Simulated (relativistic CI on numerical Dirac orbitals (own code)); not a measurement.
Slater and spin-orbit integrals, Pu⁹²⁺

Calculated at this level of theory: Dirac-Coulomb-Breit CI, separate exchange-only KLI orbitals for each configuration, model QED (radiative potential, 1s self-energy scaled to tabulated hydrogen-like ionisation energies), unscaled Slater integrals (own radial code, finite nucleus).

Slater integrals F^k, G^k are unscaled and averaged over j, outside the closed core (none); ζ comes from projecting the Hamiltonian with its Breit term on Σ l·s of the shell.

- 1s.2s: G^0(1s,2s) = 783500 cm⁻¹; <r>(1s) = 0.01311, <r^2>(1s) = 0.0002417, <r>(2s) = 0.05213, <r^2>(2s) = 0.003279 (bohr units).
- 1s.2p: G^1(1s,2p) = 956560, ζ(2p) = 2.6098e+07 cm⁻¹; <r>(1s) = 0.01311, <r^2>(1s) = 0.0002417, <r>(2p) = 0.04792, <r^2>(2p) = 0.002836 (bohr units).
- 1s.3s: G^0(1s,3s) = 199920 cm⁻¹; <r>(1s) = 0.0131, <r^2>(1s) = 0.0002413, <r>(3s) = 0.1239, <r^2>(3s) = 0.01768 (bohr units).

Averages of the first 10 configurations, taken without configuration mixing, which lowers the lowest level and can move excited configurations by several eV; other configurations of the list can lie among them:

```
Configuration  Parity  States  Average energy above the lowest level (eV)
          1s2    even       1                                           1
        1s.2s    even       4                                      101008
        1s.2p     odd      12                                      104353
        1s.3s    even       4                                      121207
        1s.3p     odd      12                                      122200
        1s.3d    even      20                                      122905
        1s.4s    even       4                                      128045
        1s.4p     odd      12                                      128458
        1s.4d    even      20                                      128754
        1s.4f     odd      28                                      128857
```

Timing: a run of the calculation behind this needed 1.8 s of wall time on one thread (processor not recorded).
